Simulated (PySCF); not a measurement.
## Ionisation energy of Ra⁴⁴⁺ by level of theory

Ra⁴⁴⁺ [Kr] 4d8 [4d3/2^4 4d5/2^4, M_J = 4] → Ra⁴⁵⁺ [Kr] 4d7 [4d3/2^4 4d5/2^3, M_J = 9/2], as a difference of total energies. Calculation: PySCF 2.14, in an even-tempered Gaussian basis (16 s from 5.8 bohr⁻², ratio 2.8; 14 p from 7.5 bohr⁻², ratio 2.8; 9 d from 7.5 bohr⁻², ratio 2.8; 3 f from 32 bohr⁻², ratio 3); the two-component X2C-1e Hamiltonian. Correlated levels: [Ar] 3d10 frozen; the 90 highest virtual spinors dropped. "Screened" scales the spin-orbit matrix elements by Boettger's factors to mimic the two-electron term; Breit and QED terms are absent.

```
                    method  ionisation energy (eV)
           GHF (spin-free)                  2354.6
          GMP2 (spin-free)                  2355.1
 GHF (screened spin-orbit)                  2337.3
GMP2 (screened spin-orbit)                  2337.6
```

Breit and QED terms and the two-electron picture change are absent.

The spin-free rows relax to the high-spin LS determinant and lack the spin-orbit shift.

The labels give the starting determinants; with spin-orbit coupling the two ends relaxed to ⟨J²⟩ = 20.00, ⟨L²⟩ = 13.35, ⟨S²⟩ = 1.90 and ⟨J²⟩ = 24.75, ⟨L²⟩ = 16.32, ⟨S²⟩ = 2.61.

For comparison: 2338 ± 4 eV (theoretical estimate listed by NIST; NIST Atomic Spectra Database, ionization energies).
